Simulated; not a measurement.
Values are calculated unless marked as measured or tabulated.
How relativity changes the ionisation of the einsteinium ion Es2+ ([Rn] 5f11) to Es3+ ([Rn] 5f10). Spin-unpolarised spherical Kohn-Sham, PBEsol, point nucleus unless stated (finite: rms radius 5.8505 fm), a radial shooting solver on a logarithmic mesh with Libxc functionals. A level marked "c x" has the speed of light scaled by that factor and shares open shells by 2j + 1; other Dirac levels either fill j = l - 1/2 first or share by 2j + 1.

| level | E(Es2+) (hartree) | E(Es3+) (hartree) | IE (eV) | HOMO | <r> HOMO (bohr) |
|---|---|---|---|---|---|
| non-rel. | -30543.4735 | -30542.2305 | 33.825 | 5f | 1.051 |
| scalar-rel. | -33822.4268 | -33821.4576 | 26.374 | 5f | 1.143 |
| scalar-rel., finite nucleus | -33785.9711 | -33785.0014 | 26.389 | 5f | 1.143 |
| Dirac, 2j+1 shares | -33998.3329 | -33997.3756 | 26.050 | 5f7/2 | 1.168 |
| Dirac, low j first | -33998.4175 | -33997.4956 | 25.087 | 5f7/2 | 1.171 |
| Dirac, 2j+1 shares, finite nucleus | -33960.9214 | -33959.9634 | 26.068 | 5f7/2 | 1.168 |
| Dirac, c x 1.5 | -31812.1365 | -31811.0233 | 30.291 | 5f7/2 | 1.094 |
| Dirac, c x 10 | -30568.9404 | -30567.7003 | 33.745 | 5f7/2 | 1.052 |
| Dirac, c x 100 | -30543.7276 | -30542.4846 | 33.824 | 5f7/2 | 1.051 |

NIST Atomic Spectra Database: 22.7 eV (semi-empirical). The relativistic part of the total energy of Es2+ is -3417 hartree (Dirac, 2j+1 shares, finite nucleus), 11 % of the non-relativistic value. Spin polarisation and multiplet splitting of open shells are left out at every level.

Beside tabulated values, note that relativity, absent from the non-relativistic runs, is large for the heavy elements, and spin-unpolarised runs miss the spin-polarisation part of the exchange energy of open shells, and scalar-relativistic runs lack spin-orbit coupling.

Timing: 18 timed runs behind this needed 0.15 to 0.24 s of wall time each (median 0.23 s), on one thread (processor not recorded).
